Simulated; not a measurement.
Cf LXVII, configuration [Ar] 3d10 4s2 4p2.

Calculated with a radial shooting solver on a logarithmic mesh with Libxc functionals: scalar-relativistic Kohn-Sham, PBEsol, spin-polarised, spherical densities, finite nucleus; open shells are filled with parallel spins first (spin-orbit coupling, left out, can overturn this in heavy ions); Fermi nuclear charge, rms radius 5.84 fm (estimated from 0.836 A^(1/3) + 0.57 fm).

Energy parts (hartree):
part                       energy
total                 -29024.4550
kinetic                35821.0316
electron-nucleus      -68942.9251
Hartree                 4450.4831
exchange-correlation    -353.0446

Orbitals (lengths in bohr, moments of r in powers of bohr; r(max) is where P^2 peaks):
orbital  occ.  eigenvalue (hartree)      <r^2>  <1/r>    r(max)      <r>
1s up       1             -5134.081  0.0002180  138.0  0.007214  0.01240
1s down     1             -5133.953  0.0002180  138.0  0.007214  0.01240
2s up       1             -1108.388   0.003217  32.63   0.04367  0.05191
2s down     1             -1108.313   0.003217  32.63   0.04367  0.05191
2p up       3             -928.6683   0.002976  26.26   0.03801  0.04924
2p down     3             -928.5630   0.002976  26.25   0.03802  0.04924
3s up       1             -392.5566    0.02002  12.17    0.1232   0.1322
3s down     1             -392.4451    0.02001  12.17    0.1232   0.1322
3p up       3             -342.7037    0.02173  10.41    0.1270   0.1369
3p down     3             -342.5763    0.02171  10.41    0.1270   0.1368
3d up       5             -305.3143    0.01791  9.577    0.1036   0.1242
3d down     5             -305.1980    0.01790  9.579    0.1036   0.1242
4s up       1             -193.1918    0.07676  5.953    0.2591   0.2611
4s down     1             -192.5931    0.07671  5.960    0.2588   0.2610
4p up       2             -174.4800    0.08535  5.295    0.2737   0.2744
4p down     0             -173.8704    0.08537  5.297    0.2734   0.2744
4d up       0             -159.5721    0.08365  4.926    0.2672   0.2704
4d down     0             -158.9966    0.08363  4.930    0.2668   0.2703
5s up       0             -114.5440     0.2126  3.523    0.4533   0.4357
5s down     0             -114.2566     0.2131  3.518    0.4535   0.4362

The highest occupied level is 4p up at -4747.8 eV. For comparison, the ionisation energy in NIST's Atomic Spectra Database is 5100 eV (theoretical). In exact Kohn-Sham theory the highest level is minus the ionisation energy, but local and semilocal functionals leave it too shallow, through self-interaction and a potential that decays too fast; potentials with the right tail come closer. The spin density at the nucleus is -285.9 e/bohr^3 (1s -174.9, 2s 52.1, 3s 6.8, 4s -170.0).

Run time: the run behind this needed 0.18 s of wall time on one thread (processor not recorded).
